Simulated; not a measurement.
Calculated with an electronic-structure code (gas phase, PBE0-D4/def2-TZVP geometries, no zero-point term in ΔE). CBS: MP2 limit from def2 TZ/QZ plus the TZ coupled-cluster correction, frozen cores. DFT in def2-TZVPP. HSE06 is defined as in plane-wave codes. Each species was taken in one conformer, which may not be the lowest.

`C=[CH][AlH][NH2]` → `CC#[N+][AlH3-]`  (isomerisation)

(1) Is it downhill or uphill in electronic energy at CCSD(T)/CBS, and by how much? (Estimate.)

(2) What do these levels give: PBE-D4, revPBE-D4, B97M-V, r2SCANh-D4, HSE06-D4, r2SCAN, PBE0, BHLYP, CCSD/def2-TZVPP, MP2/def2-QZVPP, HF/CBS(def2), CCSD/CBS(def2)? (Best estimate.)

Largest T1 diagnostic among the species: 0.012.

Answers

(1) The calculation gave: Uphill: ΔE = +0.96 eV.

(2) The calculation gave: PBE-D4 0.90, revPBE-D4 0.84, B97M-V 0.67, r2SCANh-D4 0.95, HSE06-D4 0.97, r2SCAN 0.92, PBE0 0.96, BHLYP 0.90, CCSD/def2-TZVPP 0.84, MP2/def2-QZVPP 0.91, HF/CBS(def2) 0.67, CCSD/CBS(def2) 0.96 eV.

From PBE to PBE0 (25 % exact exchange), in def2-TZVPP and without D4, ΔE moves by +0.07 eV. At CCSD(T), def2-SVP lies −0.46 eV from the extrapolated value and def2-TZVPP −0.12 eV.

Wall times of runs on species here (10 atoms): revPBE-D4/def2-TZVPP single point (2 runs), 2 to 2.5 s each; PBE0-D4/def2-TZVP vibrational analysis (2 runs), 1.7 to 2.6 min each. They ran on 2 threads of AMD EPYC 7R13 or Arm Neoverse V1. The hosts were shared, and the program was a development build.
